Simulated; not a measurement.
Reactions of CH$_{3}$AlF$_{2}$O (`O[C](F)(F)[AlH2]`).

Computed with an electronic-structure code on PBE0-D4/def2-TZVP structures; ΔE is electronic, products minus reactants. CCSD(T)/CBS adds triple-zeta CCSD(T) − MP2 to the extrapolated MP2 energy (def2 sets, frozen cores). This one scheme is used for every species. DFT in def2-TZVPP. For Br outer-core shells are correlated without core-valence functions, which leaves a few kJ/mol of doubt a bond. Scalar relativity is left out up to krypton. Each species was taken in one conformer, which may not be the lowest. Close contacts that the SMILES don't draw, and that count in the energies: Al···S 2.51 Å in `N=CS[CH2][AlH2]`.

| reaction | MP2/CBS(def2) (kJ/mol) | r2SCAN-D4 (kJ/mol) |
| --- | --- | --- |
| `O[C](F)(F)[AlH2]` + `CCO` → `CC[O][AlH2]` + `OC(F)F` | -175 | -171 |
| `O[C](F)(F)[AlH2]` + `CSC=N` → `N=CS[CH2][AlH2]` + `OC(F)F` | -36 | -39 |
| `O[C](F)(F)[AlH2]` + `CCN` → `CC[NH][AlH2]` + `OC(F)F` | -136 | -131 |
| `O[C](F)(F)[AlH2]` + `O[SiH](O)Br` → `O[SiH](Br)[O][AlH2]` + `OC(F)F` | -202 | -194 |
| `O[C](F)(F)[AlH2]` + H₂O → `[OH][AlH2]` + `OC(F)F` | -174 | -173 |

Question: Give the CCSD(T)/CBS values in the same order. (Estimate.)

Answer: Computed: -169, -34, -131, -197, -169 kJ/mol.

Largest T1 diagnostic: 0.014, for `N=CS[CH2][AlH2]`.

Wall-clock times of runs on species here (3 to 12 atoms): PBE0-D4/def2-TZVPP single point (12 runs), 0.2 to 4.5 s each on 2 to 4 threads; PBE0-D4/def2-TZVP vibrational analysis (10 runs), 0.8 s to 3.7 min each on 2 threads. They ran on Arm Neoverse V1 or Arm Neoverse V2 (where recorded). Some hosts were shared, so the times are rough. The program was a development build.
